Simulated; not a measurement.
Results of a calculation; reference values are marked as such.
Ag, 47 electrons, occupied as [Kr] 4d8 5s1 4f2 (not the ground configuration).

Level of theory: Dirac Kohn-Sham, PBEsol, spin-unpolarised, spherical densities, point nucleus; open shells are shared between the two j in proportion to 2j + 1 (a radial shooting solver on a logarithmic mesh with Libxc functionals).

Energy parts (Ry):
| part | energy |
|---|---|
| total | -10626.90829 |
| kinetic | 11121.15845 |
| electron-nucleus | -25707.38982 |
| Hartree | 4251.33806 |
| exchange-correlation | -292.01498 |

Orbitals (lengths in bohr, moments of r in powers of bohr):
| orbital | occ. | eigenvalue (Ry) | <r^2> | <r> | small-component weight |
|---|---|---|---|---|---|
| 1s1/2 | 2 | -1861.267 | 0.001309 | 0.03112 | 2.96e-02 |
| 2s1/2 | 2 | -275.4192 | 0.02142 | 0.1346 | 6.20e-03 |
| 2p1/2 | 2 | -256.0984 | 0.01600 | 0.1141 | 6.22e-03 |
| 2p3/2 | 4 | -243.2238 | 0.01733 | 0.1192 | 5.97e-03 |
| 3s1/2 | 2 | -51.82618 | 0.1555 | 0.3685 | 1.74e-03 |
| 3p1/2 | 2 | -44.14221 | 0.1509 | 0.3602 | 1.69e-03 |
| 3p3/2 | 4 | -41.86933 | 0.1600 | 0.3711 | 1.62e-03 |
| 3d3/2 | 4 | -28.25747 | 0.1409 | 0.3438 | 1.51e-03 |
| 3d5/2 | 6 | -27.79947 | 0.1437 | 0.3473 | 1.49e-03 |
| 4s1/2 | 2 | -8.57167 | 0.9296 | 0.9060 | 4.49e-04 |
| 4p1/2 | 2 | -6.13317 | 1.072 | 0.9679 | 3.93e-04 |
| 4p3/2 | 4 | -5.74848 | 1.139 | 0.9976 | 3.73e-04 |
| 4d3/2 | 3.2 | -2.01911 | 1.891 | 1.261 | 2.40e-04 |
| 4d5/2 | 4.8 | -1.97081 | 1.936 | 1.275 | 2.35e-04 |
| 4f5/2 | 0.857143 | -0.04486 | 126.5 | 10.58 | 2.62e-06 |
| 4f7/2 | 1.14286 | -0.04485 | 126.5 | 10.58 | 2.62e-06 |
| 5s1/2 | 1 | -1.22733 | 6.796 | 2.455 | 7.03e-05 |

The highest occupied level is 4f7/2 at -0.610 eV. The density falls to 0.001 e/bohr^3 at r = 3.77 bohr. Summed over all electrons, <r^2> = 286.5 bohr^2, which gives a Langevin (diamagnetic) susceptibility term of -227 x 10^-6 cm^3/mol.

Cost: the run behind this took 0.2 s on one thread (processor not recorded).
